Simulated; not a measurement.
Reactions of CH7ClOSi2, SMILES `C[Si](O)([SiH3])Cl`.

Program: an electronic-structure code. Geometries: PBE0-D4/def2-TZVP. ΔE: electronic, gas phase. CCSD(T)/CBS is the MP2 limit (def2-TZVPP, def2-QZVPP) plus CCSD(T) − MP2 in def2-TZVPP, frozen cores. This one scheme is used for every species. DFT in def2-TZVPP. For Ge, Se, Ti outer-core shells are correlated without core-valence functions, which leaves a few kJ/mol of doubt a bond. Scalar relativity is left out up to krypton. One conformer a species, not always the lowest.

| reaction | PBE0-D4 (kJ/mol) | MP2/CBS(def2) (kJ/mol) | CCSD(T)/CBS(def2) (kJ/mol) |
| --- | --- | --- | --- |
| `C[Si](O)([SiH3])Cl` + `NC[SeH]` → `NC[Se][SiH3]` + `C[SiH](O)Cl` | -68 | -86 | -76 |
| `C[Si](O)([SiH3])Cl` + `[AlH2][SeH]` → `[AlH2][Se][SiH3]` + `C[SiH](O)Cl` | -62 | -82 | -71 |
| `C[Si](O)([SiH3])Cl` + `[CH3][Ge]([NH2])([OH])[F]` → `C[O][Ge]([CH3])([NH2])[F]` + `O[SiH]([SiH3])Cl` | 108 | 116 | 109 |
| `C[Si](O)([SiH3])Cl` + `O[SiH2]O` → `O[SiH](O)[SiH3]` + `C[SiH](O)Cl` | 5 | 7 | 5 |
| `C[Si](O)([SiH3])Cl` + `[SiH3]P` → `[SiH3]P[SiH3]` + `C[SiH](O)Cl` | -30 | -42 | -34 |
| `C[Si](O)([SiH3])Cl` + `[F][Ti]([F])([SH])[Cl]` → `C[S][Ti]([F])([F])[Cl]` + `O[SiH]([SiH3])Cl` | 60 | 57 | 57 |
| `C[Si](O)([SiH3])Cl` + H–F → `O[Si](F)([SiH3])Cl` + CH₄ | -143 | -146 | -148 |
| `C[Si](O)([SiH3])Cl` + `O[SiH2]S` → `[SiH3]O[SiH2]S` + `C[SiH](O)Cl` | -90 | -115 | -109 |
| `C[Si](O)([SiH3])Cl` + `COB(O)S` → `COB(S)O[SiH3]` + `C[SiH](O)Cl` | -74 | -98 | -92 |

Largest T1 diagnostic: 0.025, for `[F][Ti]([F])([SH])[Cl]`, so its coupled-cluster energy is less sure.

Wall times of runs on species here (2 to 14 atoms): PBE0-D4/def2-TZVPP single point (22 runs), 0.15 to 6 s each on 2 to 4 threads, plus one NVIDIA H100 GPU for 3 of the runs; PBE0-D4/def2-TZVP vibrational analysis (18 runs), 1.2 s to 3.6 min each on 2 to 4 threads, plus one NVIDIA H100 GPU for 2 of the runs. They ran on various AMD EPYC, Arm Neoverse and Intel Xeon processors (where recorded). Some hosts and some GPUs were shared, and the program was a development build.
